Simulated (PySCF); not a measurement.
## Assignment exercise: C7H8FN

Numbering as in the mapped SMILES `[NH2:1][CH2:2][c:3]1[cH:4][cH:5][cH:6][c:7]([F:8])[cH:9]1`. Each H is labelled by its parent atom.

How the numbers were obtained: shieldings: GIAO PBE0/pcSseg-1, J: B3LYP/pcJ-1 (spin–dipole term only in couplings to heteroatoms), PBE0-D3(BJ)/def2-SVP geometry, in PySCF (single conformer, in vacuum, relativity neglected, one averaged value for each set of equivalent atoms).

References, each an isolated molecule treated in the same way: TMS for ¹³C (184.41 ppm), ¹H (31.27 ppm).

Task: Assign these signals to the numbered atoms. ¹³C{¹H} NMR (computed): δ 171.0 (d, J = 315.9 Hz), 155.2 (d, J = 3.3 Hz), 136.4 (d, J = 5.5 Hz), 127.7, 119.4 (d, J = 18.0 Hz), 118.9 (d, J = 19.2 Hz), 52.0.

Result: 
| δ (ppm) | atoms | environment | reason |
| --- | --- | --- | --- |
| 171.0 | C7 | aromatic carbon bearing fluorine | the electronegative substituent deshields the carbon that carries it |
| 155.2 | C3 | substituted aromatic carbon | – |
| 136.4 | C5 | aromatic CH | the aromatic region |
| 127.7 | C4 | aromatic CH | – |
| 119.4 | C9 | aromatic CH | – |
| 118.9 | C6 | aromatic CH | – |
| 52.0 | C2 | sp3 CH2 bonded to N, on an aromatic ring | deshielded by the electronegative neighbour |

C9 and C6 lie closer than the usual error of such a calculation, so a measured spectrum could show them in the other order.

Task: Assign these signals to the numbered atoms. ¹H NMR (500 MHz, computed): δ 7.44 (ddd, J = 9.2, 8.3, 5.3 Hz, 1H), 7.04 (ddd, J = 9.2, 8.9, 2.4 Hz, 1H), 7.03 (dd, J = 8.3, 1.3 Hz, 1H), 6.97 (ddd, J = 9.4, 2.4, 1.3 Hz, 1H), 3.56 (s, 2H), 0.38 (br s, 2H).

Result: 
| δ (ppm) | atoms | environment | reason |
| --- | --- | --- | --- |
| 7.44 | H(C5) | hydrogen on an aromatic CH | ring-current deshielding |
| 7.04 | H(C6) | hydrogen on an aromatic CH | – |
| 7.03 | H(C4) | hydrogen on an aromatic CH | – |
| 6.97 | H(C9) | hydrogen on an aromatic CH | – |
| 3.56 | H(C2) | hydrogen on an sp3 CH2 bonded to N, on an aromatic ring | its carbon carries N, an electronegative neighbour |
| 0.38 | H(N1) | hydrogen on an amine nitrogen | labile proton, position sensitive to the medium |

H(C6) and H(C4); H(C4) and H(C9) lie closer than the usual error of such a calculation, so a measured spectrum could show them in the other order.

OH/NH shifts are gas-phase values; hydrogen bonding in solution moves them, usually downfield. C–F couplings over four or more bonds (about 3 Hz to the para carbon of a fluoroarene) are left out. Common functionals overestimate the size of one-bond C–F couplings by tens of Hz; these are unscaled. Splittings below 1 Hz are ignored in the labels, and close J values are merged. Unscaled 3J(H,H) at this level run about 10 % above measured values. Shifts are as computed. Against solution values, carbons near 30 ppm lie about +2 ppm off and those near 130 ppm about +5 ppm. Of 1211 compounds with measured shifts, 218 miss one by over three times the rms of a fit or turn the order of signals round; such compounds aren't used in these exercises. Couplings to exchangeable protons are dropped.

Wall-clock times with 17 atoms in the input: PBE0/pcSseg-1 NMR shielding, 45 s; B3LYP/pcJ-1 indirect spin-spin coupling, 99 s. They ran on one thread (processor not recorded). This isn't a like-for-like benchmark.
